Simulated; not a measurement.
`[CH3][Y]([CH3])[OH]`. Total charge 0; spin multiplicity 1. Y: def2 effective core potential.

Z-matrix (Å, degrees):
```
C
Y 1 2.359
H 1 1.097 2 115.7
H 1 1.100 2 109.3 3 119.7
H 1 1.100 2 112.7 3 -123.3
C 2 2.359 1 110.4 3 -171.8
O 2 2.004 1 115.4 3 -39.2
H 6 1.098 2 115.3 1 -159.4
H 6 1.099 2 110.6 1 80.8
H 6 1.099 2 111.9 1 -37.1
H 7 0.953 2 170.7 1 -65.8
```

What are the harmonic wavenumbers in cm⁻¹ at PBE0-D4/def2-TZVP (finite differences of forces, unscaled)? (An estimate is asked.)

Computed: 16, 19, 68, 107, 119, 239, 355, 376, 390, 402, 436, 462, 468, 639, 1146, 1149, 1421, 1424, 1425, 1429, 2987, 2990, 3055, 3064, 3068, 3079, 3998.

Is this a minimum?

Yes, all 27 modes are real.

Give the ideal-gas thermochemistry at 298.15 K and 1 bar (rigid rotor, harmonic oscillator; point group C1, symmetry number 1).

Zero-point energy 205.3 kJ/mol; H(298) − E = 233.2 kJ/mol; entropy 421.7 J/(mol·K), of which translation 170.1, rotation 112.0, vibration 139.5; G(298) − E = 107.5 kJ/mol. Modes under 100 cm⁻¹ are hindered rotations or soft bends, so the harmonic entropy is rough.

And at 400, 500, 600, 800 and 1000 K?


```json
{"T (K)": "400", "H − E (kJ/mol)": "247.4", "S (J/mol/K)": "462.5", "G − E (kJ/mol)": "62.4"}
{"T (K)": "500", "H − E (kJ/mol)": "262.6", "S (J/mol/K)": "496.5", "G − E (kJ/mol)": "14.4"}
{"T (K)": "600", "H − E (kJ/mol)": "279.0", "S (J/mol/K)": "526.2", "G − E (kJ/mol)": "-36.8"}
{"T (K)": "800", "H − E (kJ/mol)": "314.2", "S (J/mol/K)": "576.8", "G − E (kJ/mol)": "-147.2"}
{"T (K)": "1000", "H − E (kJ/mol)": "352.5", "S (J/mol/K)": "619.4", "G − E (kJ/mol)": "-267.0"}
```

Rotational constants (cm⁻¹)?

0.1285, 0.1235, 0.07032.

Wall times of runs on this molecule (11 atoms): PBE0-D4/def2-TZVP relaxation, 33 s; PBE0-D4/def2-TZVP vibrational analysis, 1.8 min. They ran on 4 threads of Arm Neoverse V1. The hosts were shared with other jobs. The program was a development build.
